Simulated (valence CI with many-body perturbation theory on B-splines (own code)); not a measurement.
**Forbidden lines of Fl XI**

Method: configuration interaction combined with many-body perturbation theory (CI+MBPT): four valence electrons over a frozen Dirac-Fock core [Rn] 5f14, a basis of 7 s, 7 p, 8 d, 6 f, 4 g, 1 h functions for each j, with the one-electron correlation potential Σ1 (screened to all orders), the two-electron term Σ2, the three-electron term Σ3, Breit, model QED; selected single and double excitations, second order for the rest, scaled by the run's own slope (own B-spline code, finite nucleus).

No measured levels were compared; by estimate terms of the open shell hold to 2 to 4 % of their energy, and close levels can change places. Excitations out of the core, of the other parity, are not computed and may begin above about 42.3 eV (a cautious bound); beyond it only levels of the ground parity were kept, without lifetimes. The start configuration was taken from a lighter ion of the sequence.

Lines 1 to 50 of 119 in falling wavelength, among levels below 340780 cm⁻¹, chosen from the decays that carry over 1 % of a level's rate. Wavelengths and rates use the calculated energies, so an error of 2000 cm⁻¹ moves a line at 2424 nm by 48 % and its rate by three times that or more. Electric multipoles are in the length gauge, E1 and E2 with the static RPA response of the core. S is in atomic units (e²a₀⁴ for E2 and M2, e²a₀⁶ for E3), for M1 in squared Bohr magnetons. Weak lines are less certain than strong ones. Lines between different terms over intervals too small for the method are left out, as are lines whose strength nearly cancels.

Levels are named by their leading jj configuration (3d3/2^4 stands for four electrons in 3d with j = 3/2), which in mixed levels can hold well under half, so a name can repeat and another be missing. Letters in brackets count levels of one name in rising energy.

| λ vac (nm) | Upper | Lower | Type | A (s⁻¹) | S (a.u.) |
| --- | --- | --- | --- | --- | --- |
| 2500 | (6d3/2^3 6d5/2) J=3 | (6d3/2^3 6d5/2) J=4 | M1 | 6.30e-01 | 2.56e+00 |
| 2424 | (6d3/2^2 6d5/2^2) J=6 | (6d3/2^2 6d5/2^2) J=5 | M1 | 5.39e-01 | 3.70e+00 |
| 2299 | (6d3/2^3 6d5/2) J=3 | (6d3/2^3 6d5/2) J=2 | M1 | 1.28e+00 | 4.02e+00 |
| 839.5 | (6d3/2^2 6d5/2^2) J=1 | (6d3/2^2 6d5/2^2) J=0 [a] | M1 | 2.25e+01 | 1.48e+00 |
| 719.8 | (6d3/2^3 6d5/2) J=2 | (6d3/2^3 6d5/2) J=1 | M1 | 5.43e+01 | 3.75e+00 |
| 710.2 | (6d3/2^2 6d5/2^2) J=4 [b] | (6d3/2^2 6d5/2^2) J=3 [a] | M1 | 1.99e+01 | 2.38e+00 |
| 642.5 | (6d3/2^2 6d5/2^2) J=2 [d] | (6d3/2^2 6d5/2^2) J=2 [c] | M1 | 2.90e+01 | 1.43e+00 |
| 595.8 | (6d3/2 6d5/2^3) J=3 [c] | (6d3/2 6d5/2^3) J=2 [a] | M1 | 3.10e+01 | 1.70e+00 |
| 588.5 | (6d3/2^2 6d5/2^2) J=2 [b] | (6d3/2^2 6d5/2^2) J=2 [a] | M1 | 2.74e+01 | 1.04e+00 |
| 543.6 | (6d3/2^2 6d5/2^2) J=4 [c] | (6d3/2^2 6d5/2^2) J=3 [b] | M1 | 1.77e+01 | 9.50e-01 |
| 439.5 | (6d3/2 6d5/2^3) J=3 [b] | (6d3/2^2 6d5/2^2) J=2 [d] | M1 | 2.85e+01 | 6.27e-01 |
| 439.3 | (6d3/2 6d5/2^3) J=0 | (6d3/2 6d5/2^3) J=1 [a] | M1 | 7.47e+01 | 2.35e-01 |
| 422.6 | (6d3/2 6d5/2^3) J=1 [b] | (6d3/2^2 6d5/2^2) J=0 [b] | M1 | 9.10e+01 | 7.64e-01 |
| 389.6 | (6d3/2^2 6d5/2^2) J=4 [c] | (6d3/2^2 6d5/2^2) J=5 | M1 | 1.31e+01 | 2.59e-01 |
| 348.4 | (6d3/2^2 6d5/2^2) J=2 [d] | (6d3/2^2 6d5/2^2) J=2 [b] | M1 | 3.79e+01 | 2.97e-01 |
| 342.2 | (6d3/2^2 6d5/2^2) J=2 [d] | (6d3/2^2 6d5/2^2) J=3 [b] | M1 | 1.97e+01 | 1.46e-01 |
| 334.3 | (6d3/2 6d5/2^3) J=3 [c] | (6d3/2 6d5/2^3) J=4 [a] | M1 | 3.69e+01 | 3.58e-01 |
| 331.9 | (6d3/2^2 6d5/2^2) J=2 [c] | (6d3/2^2 6d5/2^2) J=2 [a] | M1 | 5.04e+01 | 3.41e-01 |
| 308.4 | (6d3/2^2 6d5/2^2) J=4 [c] | (6d3/2^2 6d5/2^2) J=4 [a] | M1 | 1.64e+02 | 1.60e+00 |
| 295.5 | (6d3/2^2 6d5/2^2) J=4 [a] | (6d3/2^3 6d5/2) J=3 | M1 | 1.76e+02 | 1.52e+00 |
| 288.8 | (6d3/2 6d5/2^3) J=3 [a] | (6d3/2^2 6d5/2^2) J=4 [b] | M1 | 1.32e+02 | 8.24e-01 |
| 286.8 | (6d3/2^2 6d5/2^2) J=2 [d] | (6d3/2^2 6d5/2^2) J=1 | M1 | 4.26e+00 | 1.86e-02 |
| 285.8 | (6d3/2^2 6d5/2^2) J=3 [a] | (6d3/2^3 6d5/2) J=3 | M1 | 8.89e+02 | 5.39e+00 |
| 283.1 | (6d3/2 6d5/2^3) J=2 [a] | (6d3/2^2 6d5/2^2) J=2 [c] | M1 | 1.49e+02 | 6.28e-01 |
| 282.8 | (6d3/2 6d5/2^3) J=1 [b] | (6d3/2^2 6d5/2^2) J=2 [d] | M1 | 4.52e+02 | 1.14e+00 |
| 279.7 | (6d3/2^2 6d5/2^2) J=2 [a] | (6d3/2^3 6d5/2) J=2 | M1 | 4.95e+02 | 2.01e+00 |
| 273.6 | (6d3/2 6d5/2^3) J=3 [c] | (6d3/2^2 6d5/2^2) J=2 [d] | M1 | 1.30e+02 | 6.92e-01 |
| 264.3 | (6d3/2^2 6d5/2^2) J=4 [a] | (6d3/2^3 6d5/2) J=4 | M1 | 1.36e+03 | 8.38e+00 |
| 261.9 | (6d3/2^3 6d5/2) J=1 | (6d3/2^4) J=0 | M1 | 1.48e+03 | 2.97e+00 |
| 261.0 | (6d3/2 6d5/2^3) J=3 [b] | (6d3/2^2 6d5/2^2) J=2 [c] | M1 | 3.58e+01 | 1.65e-01 |
| 254.2 | (6d3/2^2 6d5/2^2) J=3 [a] | (6d3/2^3 6d5/2) J=2 | M1 | 6.99e+02 | 2.98e+00 |
| 249.5 | (6d3/2 6d5/2^3) J=1 [a] | (6d3/2^2 6d5/2^2) J=2 [b] | M1 | 2.29e+02 | 3.95e-01 |
| 241.4 | (6d3/2 6d5/2^3) J=5 | (6d3/2^2 6d5/2^2) J=4 [b] | M1 | 7.66e+02 | 4.40e+00 |
| 237.5 | (6d3/2^2 6d5/2^2) J=2 [d] | (6d3/2^2 6d5/2^2) J=3 [a] | M1 | 1.56e+01 | 3.87e-02 |
| 231.8 | (6d3/2 6d5/2^3) J=4 [a] | (6d3/2^2 6d5/2^2) J=5 | M1 | 1.67e+02 | 6.94e-01 |
| 224.2 | (6d3/2^2 6d5/2^2) J=5 | (6d3/2^3 6d5/2) J=4 | M1 | 8.52e+02 | 3.92e+00 |
| 218.8 | (6d3/2^2 6d5/2^2) J=2 [d] | (6d3/2^2 6d5/2^2) J=2 [a] | M1 | 4.72e+00 | 9.16e-03 |
| 218.5 | (6d3/2 6d5/2^3) J=5 | (6d3/2^2 6d5/2^2) J=6 | M1 | 4.04e+02 | 1.72e+00 |
| 216.2 | (6d3/2 6d5/2^3) J=1 [a] | (6d3/2^2 6d5/2^2) J=1 | M1 | 1.11e+03 | 1.24e+00 |
| 214.8 | (6d3/2^2 6d5/2^2) J=0 [b] | (6d3/2^2 6d5/2^2) J=1 | M1 | 9.46e+02 | 3.48e-01 |
| 214.7 | (6d3/2^2 6d5/2^2) J=1 | (6d3/2^3 6d5/2) J=2 | M1 | 1.73e+03 | 1.90e+00 |
| 211.1 | (6d3/2 6d5/2^3) J=3 [c] | (6d3/2^2 6d5/2^2) J=4 [c] | M1 | 9.53e+02 | 2.32e+00 |
| 209.7 | (6d3/2 6d5/2^3) J=6 | (6d3/2^2 6d5/2^2) J=6 | M1 | 8.51e+02 | 3.78e+00 |
| 208.9 | (6d3/2^2 6d5/2^2) J=3 [b] | (6d3/2^3 6d5/2) J=3 | M1 | 2.06e+02 | 4.88e-01 |
| 206.7 | (6d3/2^2 6d5/2^2) J=2 [b] | (6d3/2^3 6d5/2) J=3 | M1 | 1.12e+01 | 1.83e-02 |
| 206.7 | (6d3/2^2 6d5/2^2) J=2 [b] | (6d3/2^3 6d5/2) J=3 | E2 | 8.12e+00 | 1.37e+00 |
| 206.3 | (6d3/2 6d5/2^3) J=2 [a] | (6d3/2^2 6d5/2^2) J=2 [b] | M1 | 8.61e+02 | 1.40e+00 |
| 205.9 | (6d3/2^2 6d5/2^2) J=0 [a] | (6d3/2^3 6d5/2) J=1 | M1 | 4.53e+03 | 1.47e+00 |
| 205.3 | (6d3/2 6d5/2^3) J=3 [a] | (6d3/2^2 6d5/2^2) J=3 [a] | M1 | 1.63e+03 | 3.67e+00 |
| 205.2 | (6d3/2^2 6d5/2^2) J=6 | (6d3/2^3 6d5/2) J=4 | E2 | 1.20e+00 | 5.09e-01 |

Cost: the run behind this took 10 min on one thread of Intel Xeon at 2.3 GHz. The host was shared with other jobs, which can slow a run.
